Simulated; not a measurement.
All-electron atom: Cl III in [Ne] 3s2 3p(up 2, down 1) (spins set by hand, not the high-spin state).

Method: scalar-relativistic Kohn-Sham, r2SCAN, spin-polarised, spherical densities, finite nucleus; meta-GGA in the generalised Kohn-Sham scheme; Fermi nuclear charge, rms radius 3.3654 fm; computed with a radial shooting solver on a logarithmic mesh with Libxc functionals.

Energy parts (hartree):
| part | energy |
|---|---|
| total | -460.13414 |
| kinetic | 462.27825 |
| electron-nucleus | -1082.78106 |
| Hartree | 187.80439 |
| exchange-correlation | -27.43572 |

Orbitals (lengths in bohr, moments of r in powers of bohr; r(max) is where P^2 peaks):
orbital,occ.,eigenvalue (hartree),<1/r>,<r>,<r^4>,r(max)
1s up,1,-102.7024,16.67,0.09097,0.0003213,0.05948
1s down,1,-102.6918,16.68,0.09096,0.0003212,0.05948
2s up,1,-10.51006,3.327,0.4420,0.09722,0.3609
2s down,1,-10.50415,3.325,0.4421,0.09689,0.3611
2p up,3,-8.19174,3.212,0.4056,0.08968,0.3016
2p down,3,-8.17985,3.211,0.4057,0.08929,0.3019
3s up,1,-1.71097,0.9507,1.446,9.128,1.250
3s down,1,-1.64805,0.9464,1.454,9.406,1.252
3p up,2,-1.19871,0.8435,1.596,14.61,1.351
3p down,1,-1.13905,0.8375,1.610,15.38,1.354

The highest occupied level is 3p down at -30.995 eV. The spin density at the nucleus is 0.0973 e/bohr^3 (1s -0.2177, 2s 0.1899, 3s 0.1251).

Timing: the run behind this needed 0.08 s (wall time) on one thread (processor not recorded).
